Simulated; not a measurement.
Wavefunction ladder for `C[O][Mo](=[O])([OH])([OH])[O]C`

Cartesian coordinates in Å:
```
C 2.2563 -0.1410 -0.0416
O 1.1392 0.2754 0.6934
Mo -0.5655 -0.4598 0.7642
O -1.3209 0.3997 1.9743
O 0.1860 -2.0536 1.4632
O -1.7711 -1.7854 0.0531
O -1.0717 0.4163 -0.8459
C -0.9936 1.8193 -0.9587
H 3.0964 0.5189 0.1831
H 2.0485 -0.1072 -1.1172
H 2.5127 -1.1690 0.2388
H -0.2446 -2.8731 1.2010
H -2.3514 -1.4206 -0.6218
H -1.3326 2.1036 -1.9579
H 0.0374 2.1644 -0.8168
H -1.6252 2.3120 -0.2111
```

The species carries charge 0 and has multiplicity 1. Correlated methods include outer-core shells of Mo, which these sets cover unevenly. Mo: def2 effective core potential. The geometry is a stationary point of PBE0-D4/def2-TZVP. It is one conformer, not always the lowest. Frozen core, restricted reference.

```json
{"basis": "def2-SVP", "HF (Eh)": "?", "MP2 corr.": "-1.69625", "CCSD corr.": "-1.66411", "(T)": "?", "CCSD(T) total": "?"}
{"basis": "def2-TZVPP", "HF (Eh)": "?", "MP2 corr.": "-2.18029", "CCSD corr.": "-2.12497", "(T)": "-0.11349", "CCSD(T) total": "?"}
{"basis": "def2-QZVPP", "HF (Eh)": "?", "MP2 corr.": "-2.34527", "CCSD corr.": "–", "(T)": "–", "CCSD(T) total": "–"}
```

Problem. Fill in the withheld values. (Estimate.)

Solution. The calculation gave: def2-SVP HF (Eh): -521.89559; def2-SVP (T): -0.07413; def2-SVP CCSD(T) total: -523.63383; def2-TZVPP HF (Eh): -522.49578; def2-TZVPP CCSD(T) total: -524.73424; def2-QZVPP HF (Eh): -522.52315.

Wall-clock times of runs on this molecule (16 atoms): PBE0-D4/def2-SVP single point, 2.6 s; PBE0-D4/def2-QZVPP single point, 6 s; CCSD(T)/def2-SVP single point, 7 s; MP2/def2-QZVPP single point, 7.5 s; PBE0-D4/def2-TZVP relaxation, 3.3 min; PBE0-D4/def2-TZVP vibrational analysis, 5.4 min. They ran on one NVIDIA H100 GPU, with 3 threads (processor not recorded). Some GPUs were shared, so the times are rough. The program was a development build.
